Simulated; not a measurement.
All-electron atom: Sc I in [Ne] 3s2 3p5.5 3d1 4s2 5s0.5 (fractional occupations, a model configuration). All-electron calculation, Dirac Kohn-Sham, BP86, spin-unpolarised, spherical densities, point nucleus; open shells fill j = l - 1/2 first. Program: a radial shooting solver on a logarithmic mesh with Libxc functionals.

Spin-orbit splittings of the eigenvalues, e(l+1/2) - e(l-1/2), with zeta = 2 splitting/(2l+1) and mean radii in bohr:

shell  occ.  splitting (eV)  zeta (eV)  <r> j=l-1/2  <r> j=l+1/2
2p        6           4.649      3.099       0.3057       0.3084
3p      5.5          0.5262     0.3508        1.147        1.155
3d        1         0.03715    0.01486        1.596        1.600

Timing: the run behind this took 0.08 s of wall time on one thread (processor not recorded).
